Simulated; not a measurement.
# Nudged elastic band run: C$_{2}$H$_{5}$BSi

The input (input.yaml):

```yaml
crystal:
  periodic: [false, false, false]
  atoms:
    - { symbol: C, position_ang: [0.252999, 2.536991, -0.266228] }
    - { symbol: C, position_ang: [0.524853, 1.391851, -0.023719] }
    - { symbol: B, position_ang: [0.836671, -0.074361, 0.274923] }
    - { symbol: Si, position_ang: [-0.609025, -1.5009, 0.013634] }
    - { symbol: H, position_ang: [0.017039, 3.554544, -0.47992] }
    - { symbol: H, position_ang: [1.939417, -0.346399, 0.658041] }
    - { symbol: H, position_ang: [-1.042966, -1.518609, -1.407896] }
    - { symbol: H, position_ang: [-0.129689, -2.859456, 0.371843] }
    - { symbol: H, position_ang: [-1.7893, -1.183671, 0.859322] }
basis:
  gaussian: { orbitals: def2-SVP }
hamiltonian:
  xc: hf
neb:
  order_check: false
  images: 7
  f_tol: 0.03
  max_iterations: 60
  initial_path: idpp
  final_atoms:
    - { symbol: C, position_ang: [0.27720519, 2.53718442, 0.25421133] }
    - { symbol: C, position_ang: [0.5246317, 1.39296359, -0.0165785] }
    - { symbol: B, position_ang: [0.80651314, -0.07204411, -0.34902139] }
    - { symbol: Si, position_ang: [-0.60684268, -1.50234345, 0.03738697] }
    - { symbol: H, position_ang: [0.06291779, 3.5540275, 0.49246842] }
    - { symbol: H, position_ang: [1.86758551, -0.34070766, -0.8379077] }
    - { symbol: H, position_ang: [-0.14220201, -2.86409795, -0.32808302] }
    - { symbol: H, position_ang: [-0.94855125, -1.49788994, 1.48373436] }
    - { symbol: H, position_ang: [-1.84125839, -1.2071024, -0.73621046] }
```

Command:

```bash
$ dft run input.yaml --threads 1 --pin off --max-ram 2048MiB --backend cpu --events-out ev --progress --plain --runs-dir out
```

Output, in part (warnings, iteration lines, the closing report on the highest movable image, with atoms numbered from 0):

```
NEB end point (image 0): max|allowed force component| = 7.237e-3 eV/Å (the criterion of neb.relax_end_points is 1.000e-2)
NEB end point (image 8): max|allowed force component| = 7.607e-3 eV/Å (the criterion of neb.relax_end_points is 1.000e-2)
NEB iter   1: max|band force component| = 1.191e0 eV/Å  barrier→ = 0.0674 eV  barrier← = 0.0674 eV  Δτ_max = 0.1415 Å  (334 SCF iters)
NEB iter   2: max|band force component| = 3.000e-1 eV/Å  barrier→ = 0.0162 eV  barrier← = 0.0162 eV  CI = image 5  Δτ_max = 0.0559 Å  (275 SCF iters)
NEB iter   3: max|band force component| = 8.213e-2 eV/Å  barrier→ = -0.0003 eV  barrier← = -0.0003 eV  CI = image 7  Δτ_max = 0.0094 Å  (278 SCF iters)
NEB iter   4: max|band force component| = 3.384e-2 eV/Å  barrier→ = -0.0007 eV  barrier← = -0.0007 eV  CI = image 7  Δτ_max = 0.0062 Å  (221 SCF iters)
NEB iter   5: max|band force component| = 2.700e-2 eV/Å  barrier→ = -0.0008 eV  barrier← = -0.0008 eV  CI = image 7  Δτ_max = 0.0000 Å  (472 SCF iters)
Total energy: -10667.18562842 eV, -392.0118413664 hartree
Atom 0 at     0.617649     2.154791     1.271749 Å, force    -0.007034    -0.005828     0.005055 eV/Å
Atom 1 at     0.638681     1.268652     0.460400 Å, force     0.005510     0.011130    -0.011683 eV/Å
Atom 2 at     0.646426     0.132874    -0.561909 Å, force     0.001837    -0.012474     0.002315 eV/Å
Atom 3 at    -0.742867    -1.368325    -0.470570 Å, force     0.001364     0.004711    -0.002540 eV/Å
Atom 4 at     0.603275     2.943004     1.989437 Å, force    -0.001871     0.000853     0.002536 eV/Å
Atom 5 at     1.506171     0.141154    -1.397615 Å, force     0.000039     0.000798     0.001964 eV/Å
Atom 6 at    -0.745749    -2.194083    -1.704226 Å, force    -0.004424    -0.003391    -0.002192 eV/Å
Atom 7 at    -0.413837    -2.253025     0.678851 Å, force     0.003270    -0.000801     0.001163 eV/Å
Atom 8 at    -2.109749    -0.825052    -0.266117 Å, force     0.001309     0.005003     0.003381 eV/Å
Dipole moment:     0.054670     0.200136     0.108489 e Å
```

The run converged. The highest image is an end point: on this band no image between the ends rises above it. Inner images lie up to 0.006 eV below the lower end, so the ends aren't the lowest states on this path.

Final band (atoms are numbered from 1 in the order of the input):

```tsv
image	path coordinate (Å)	energy (kcal/mol)	dihedral C2–B3–Si4–H8 (°)
0	0.00	0.0	-179
1	0.50	0.0	-165
2	1.00	-0.1	-151
3	1.50	-0.1	-135
4	2.00	-0.1	-120
5	2.50	-0.1	-104
6	2.99	-0.1	-88
7	3.49	0.0	-73
8	3.97	0.0	-58
```

The run took 83 s on 1 thread of Intel(R) Xeon(R) Processor @ 2.70GHz (shared host), peak memory 0.16 GiB.
